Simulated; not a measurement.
`NC(S)C[SiH3]`. The species carries charge 0 and has multiplicity 1.

```
atom   x (Å)   y (Å)   z (Å)
  N1   0.547   1.198  -1.717
  C2   0.577   0.362  -0.538
  S3   1.214  -1.285  -0.979
  C4  -0.758   0.158   0.179
 Si5  -0.682  -0.852   1.772
  H6   0.218   2.128  -1.479
  H7  -0.088   0.808  -2.405
  H8   1.287   0.811   0.163
  H9   2.336  -0.839  -1.566
 H10  -1.477  -0.305  -0.507
 H11  -1.161   1.145   0.433
 H12  -1.920  -0.603   2.560
 H13  -0.581  -2.308   1.504
 H14   0.489  -0.417   2.580
```

(1) List the harmonic frequencies (cm⁻¹, unscaled) at PBE0-D4/def2-TZVP. (An estimate is asked.)

(2) Is this a minimum?

(3) Give the ideal-gas thermochemistry at 298.15 K and 1 bar (rigid rotor, harmonic oscillator; point group C1, symmetry number 1).

(4) And at 400, 500, 600, 800 and 1000 K?

Answers

(1) The program gave: 87, 130, 166, 244, 284, 317, 350, 442, 517, 592, 672, 752, 826, 848, 895, 924, 939, 951, 1058, 1097, 1143, 1160, 1231, 1325, 1397, 1436, 1636, 2214, 2221, 2241, 2715, 3038, 3064, 3091, 3499, 3591.

(2) Yes, all 36 modes are real.

(3) Zero-point energy 281.7 kJ/mol; H(298) − E = 304.9 kJ/mol; entropy 360.9 J/(mol·K), of which translation 167.2, rotation 115.8, vibration 77.9; G(298) − E = 197.3 kJ/mol. Modes under 100 cm⁻¹ are hindered rotations or soft bends, so the harmonic entropy is rough.

(4) 
| T (K) | H − E (kJ/mol) | S (J/mol/K) | G − E (kJ/mol) |
| --- | --- | --- | --- |
| 400 | 319.4 | 402.6 | 158.4 |
| 500 | 336.4 | 440.3 | 116.2 |
| 600 | 355.5 | 475.1 | 70.5 |
| 800 | 398.9 | 537.3 | -30.9 |
| 1000 | 447.4 | 591.3 | -143.9 |

Wall-clock times of runs on this molecule (14 atoms): PBE0-D4/def2-TZVP relaxation, 39 s; PBE0-D4/def2-TZVP vibrational analysis, 3.6 min. They ran on 4 threads (processor not recorded). The program was a development build.
